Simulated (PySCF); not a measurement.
The vertical singlet excitations below were computed for one of the candidates. Level of theory: TDDFT CAM-B3LYP/def2-SVPD, vertical, gas phase, core orbitals frozen in the response in PySCF. Geometries: GFN2-xTB, one conformer each.

| state | E (eV) | f |
| --- | --- | --- |
| S1 | 4.30 | 0.0002 |
| S2 | 5.39 | 0.420 |
| S3 | 5.85 | 0.0003 |
| S4 | 6.19 | 0.0003 |
| S5 | 6.31 | 0.012 |
| S6 | 7.17 | 0.0001 |
| S7 | 7.50 | 0.142 |
| S8 | 7.67 | 0.0010 |

Triplets computed (Tamm–Dancoff): 3.40, 3.92, 5.35 eV.

Orbital energies (eV): HOMO-3 -10.67, HOMO-2 -10.61, HOMO-1 -9.67, HOMO -9.51, LUMO -1.29, LUMO+1 0.94, LUMO+2 1.33.

Problem. Which structure fits?
A. `C/C(Cl)=C/C(=O)Cl`
B. `c1cc(C2CC2)co1`
C. `C/C=C\C1=COC=C1`

Solution. A. Its S1, at 4.30 eV, is the lowest among the candidates; the nearest of the others has S1 at 5.44 eV. S1 is HOMO-1→LUMO (93%). Löwdin shares by element: HOMO carbon 52% or more, chlorine 25% or more, oxygen 6% (atoms not listed hold the other 17%); LUMO carbon 60% or more, oxygen 17% (atoms not listed hold the other 23%). At the same level the other candidates give, for their lowest levels:
- `C/C=C\c1ccoc1`: 5.44 eV (f 0.141); 6.09 eV (f 0.006); 6.16 eV (f 0.000); 6.46 eV (f 0.682); 6.62 eV (f 0.005); T1 3.30 eV; HOMO -7.50, LUMO 0.58 eV
- `c1cc(C2CC2)co1`: 6.11 eV (f 0.127); 6.38 eV (f 0.000); 6.74 eV (f 0.010); 6.79 eV (f 0.016); 7.07 eV (f 0.001); T1 3.99 eV; HOMO -7.61, LUMO 1.42 eV

Shape of the structure used: `[CH3:1]/[C:2]([Cl:3])=[CH:4]/[C:5](=[O:6])[Cl:7]`: C2–C4–C5–O6 0°.

Timing: 3 timed runs behind this (TDDFT CAM-B3LYP/def2-SVPD; inputs of 11 to 16 atoms) took 25 s to 1.7 min of wall time each, on one thread of Arm Neoverse N1 or Arm Neoverse V2 (where recorded). Some hosts were shared, so the times are rough.
